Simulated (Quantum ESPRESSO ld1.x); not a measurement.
The run below uses ld1.x (Quantum ESPRESSO 7.5).

```
 &input
    zed=96.75,
    iswitch=1,
    rel=1,
    lsd=1,
    dft='PW',
    config='[Rn] 5f7 6d1 7s2',
    verbosity='high',
    prefix='ld1',
    max_out_wfc=37,
    file_charge='ld1.rho',
 /
```

Command: `OMP_NUM_THREADS=1 ld1.x < ld1.in > ld1.out`

It prints (banner and zero overlaps left out):

```
     Program LD1 v.7.5 starts

     --------------------------- All-electron run ----------------------------

     scalar relativistic calculation

     atomic number is 96.75
     dft =PW   lsd =1 sic =0 latt =0  beta=0.20 tr2=1.0E-14
     Exchange-correlation= PW
                           (   1   4   0   0   0   0   0)
     mesh =2149 r(mesh) = 100.67220 a.u. xmin = -8.00 dx = 0.00800
     1 Ry =  13.60569312 eV, c = 137.03599908

     n l     nl                  e(Ry)          e(Ha)          e(eV)
     1 0     1S 1( 1.00)   -9660.307973932   -4830.153986966-131435.1857669
     2 0     2S 1( 1.00)   -1842.737383449    -921.368691725 -25071.7193455
     2 1     2P 1( 3.00)   -1500.715821889    -750.357910945 -20418.2789374
     3 0     3S 1( 1.00)    -473.473715357    -236.736857678  -6441.9380729
     3 1     3P 1( 3.00)    -379.771452173    -189.885726086  -5167.0538351
     4 0     4S 1( 1.00)    -124.846760378     -62.423380189  -1698.6267091
     4 1     4P 1( 3.00)     -94.329138865     -47.164569432  -1283.4133159
     3 2     3D 1( 5.00)    -305.167379849    -152.583689925  -4152.0137214
     5 0     5S 1( 1.00)     -29.231559054     -14.615779527   -397.7156220
     5 1     5P 1( 3.00)     -19.548293913      -9.774146956   -265.9680881
     4 2     4D 1( 5.00)     -65.974464915     -32.987232458   -897.6283236
     6 0     6S 1( 1.00)      -4.975403578      -2.487701789    -67.6938142
     5 2     5D 1( 5.00)     -10.005435204      -5.002717602   -136.1308809
     4 3     4F 1( 7.00)     -36.701129203     -18.350564601   -499.3443012
     6 1     6P 1( 3.00)      -2.600305211      -1.300152606    -35.3789547
     5 3     5F 1( 7.00)      -1.311339441      -0.655669721    -17.8416820
     6 2     6D 1( 1.00)      -0.622763380      -0.311381690     -8.4731274
     7 0     7S 1( 1.00)      -0.736902407      -0.368451203    -10.0260680
     1 0     1S 2( 1.00)   -9660.308097144   -4830.154048572-131435.1874433
     2 0     2S 2( 1.00)   -1842.732226600    -921.366113300 -25071.6491830
     2 1     2P 2( 3.00)   -1500.711011316    -750.355505658 -20418.2134863
     3 0     3S 2( 1.00)    -473.408418109    -236.704209055  -6441.0496586
     3 1     3P 2( 3.00)    -379.703317843    -189.851658922  -5166.1268204
     4 0     4S 2( 1.00)    -124.797644161     -62.398822080  -1697.9584489
     4 1     4P 2( 3.00)     -94.283479576     -47.141739788  -1282.7920897
     3 2     3D 2( 5.00)    -305.111589982    -152.555794991  -4151.2546616
     5 0     5S 2( 1.00)     -29.018938521     -14.509469260   -394.8227723
     5 1     5P 2( 3.00)     -19.284840389      -9.642420194   -262.3836203
     4 2     4D 2( 5.00)     -65.924108059     -32.962054030   -896.9431837
     6 0     6S 2( 1.00)      -4.692524990      -2.346262495    -63.8450550
     5 2     5D 2( 5.00)      -9.701537204      -4.850768602   -131.9961380
     4 3     4F 2( 7.00)     -36.631470794     -18.315735397   -498.3965503
     6 1     6P 2( 3.00)      -2.381872469      -1.190936235    -32.4070259
     5 3     5F 2( 0.00)      -1.010545954      -0.505272977    -13.7491781
     6 2     6D 2( 0.00)      -0.518954862      -0.259477431     -7.0607406
     7 0     7S 2( 1.00)      -0.677464460      -0.338732230     -9.2173735

     final scf error:  7.9E-15 reached in  35 iterations

     Etot =  -63694.478318 Ry,  -31847.239159 Ha, -866607.525625 eV
     Total magnetization:    8.00 Bohr mag.

     Ekin =   76807.135132 Ry,   38403.567566 Ha, 1045014.310262 eV
     Encl = -162937.225315 Ry,  -81468.612657 Ha,-2216873.885944 eV
     Eh   =   23439.527204 Ry,   11719.763602 Ha,  318911.014085 eV
     Exc  =   -1003.915339 Ry,    -501.957670 Ha,  -13658.964027 eV
```

Run on one thread of a shared host, so times are rough (Intel(R) Xeon(R) Processor @ 2.60GHz): 1 s of CPU time, 1 s wall, 35 iterations on 2149 mesh points.
